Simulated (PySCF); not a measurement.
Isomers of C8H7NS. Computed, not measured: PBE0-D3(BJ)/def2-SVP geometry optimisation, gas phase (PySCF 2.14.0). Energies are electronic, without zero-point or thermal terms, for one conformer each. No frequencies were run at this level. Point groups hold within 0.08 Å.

Question: Rank from lowest to highest electronic energy at this level (kcal/mol).
A. `[SH:1][c:2]1[cH:3][cH:4][cH:5][c:6]2[cH:7][cH:8][nH:9][c:10]12` with H–S1–C2–C3 0°
B. `[CH3:1][S:2][c:3]1[cH:4][cH:5][c:6]([C:7]#[N:8])[cH:9][cH:10]1` with C1–S2–C3–C4 0° (4-(methylthio)benzonitrile)
C. `[CH:1]#[C:2][c:3]1[cH:4][cH:5][c:6]([CH:7]=[S:8])[n:9]1[CH3:10]` with C5–C6–C7–S8 0°

Answer: A (0.0), B (22.3), C (66.3).

As drawn, the lowest has an N–H bond and an S–H bond, which the highest lacks; the highest has a C≡C bond and a C=S bond, which the lowest lacks.

```json
{"SMILES": "Sc1cccc2cc[nH]c12", "E (Eh)": "-761.08901", "E rel (kcal/mol)": "0.0", "dipole (D)": "1.21", "point group": "Cs", "A, B, C (MHz)": "1782, 1167, 704.9"}
{"SMILES": "CSc1ccc(C#N)cc1", "E (Eh)": "-761.05340", "E rel (kcal/mol)": "22.3", "dipole (D)": "5.31", "point group": "Cs", "A, B, C (MHz)": "4091, 559.8, 494.0"}
{"SMILES": "C#Cc1ccc(C=S)n1C", "E (Eh)": "-760.98330", "E rel (kcal/mol)": "66.3", "dipole (D)": "4.45", "point group": "Cs", "A, B, C (MHz)": "3356, 618.8, 524.2"}
```

Timing: 3 timed runs behind this (PBE0-D3(BJ)/def2-SVP geometry optimisation; inputs of 17 atoms) took 96 s to 4.9 min of wall time each, on one thread of Arm Neoverse V1 or Arm Neoverse V2 (where recorded). Some hosts were shared, so the times are rough.
